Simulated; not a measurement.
All-electron atom: the chromium ion Cr+ in [Ar] 3d5 (the NIST ground configuration). Calculated with a radial shooting solver on a logarithmic mesh with Libxc functionals: non-relativistic Kohn-Sham, PBE, spin-polarised, spherical densities, point nucleus; open shells are filled with parallel spins first.

Normalised radial functions P(r) = r R(r), r in bohr:

r,2p down,3s down,3p up
0.007016,0.0190,0.1507,0.0068
0.01055,0.0412,0.2072,0.0148
0.01574,0.0863,0.2699,0.0310
0.02367,0.1778,0.3263,0.0639
0.03531,0.3457,0.3421,0.1239
0.05268,0.6310,0.2681,0.2245
0.07922,1.0611,0.0479,0.3710
0.1182,1.5494,-0.2946,0.5179
0.1777,1.8861,-0.5881,0.5503
0.2651,1.7596,-0.4843,0.2951
0.3987,1.1256,0.1894,-0.3034
0.5948,0.4344,0.9659,-0.9170
0.8874,0.0824,1.1298,-1.0721
1.334,0.0053,0.6468,-0.7009
1.991,0.0001,0.1893,-0.2626
2.994,0.0000,0.0227,-0.0470
4.466,0.0000,0.0008,-0.0032
6.716,0.0000,0.0000,0.0000
10.02,0.0000,0.0000,0.0000

2p down: eigenvalue -563.88 eV, 0 radial nodes, <r> = 0.261 bohr, 90 % of the charge inside 0.427 bohr. 3s down: eigenvalue -76.076 eV, 2 radial nodes at r = 0.0844, 0.364 bohr, <r> = 0.914 bohr, 90 % of the charge inside 1.37 bohr. 3p up: eigenvalue -53.221 eV, 1 radial node at r = 0.331 bohr, <r> = 0.971 bohr, 90 % of the charge inside 1.50 bohr.

Cost: the run behind this needed 0.15 s of wall time on one thread (processor not recorded).
